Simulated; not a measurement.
The gradient vanishes at this geometry of HgCl2 (point group D∞h).

```xyz
3

Hg     0.0000     0.0000     0.0000
Cl     2.2758     0.0000     0.0000
Cl    -2.2758     0.0000     0.0000
```
Charge 0, spin multiplicity 1.

Question: Is this stationary point a minimum or a saddle point for PBE/def2-TZVP with def2 ECPs, restricted? Give the evidence from the Hessian.

Answer: Minimum. Harmonic wavenumbers (cm⁻¹): 98, 98, 335, 390. Spin–orbit coupling is left out, which matters for heavy atoms.
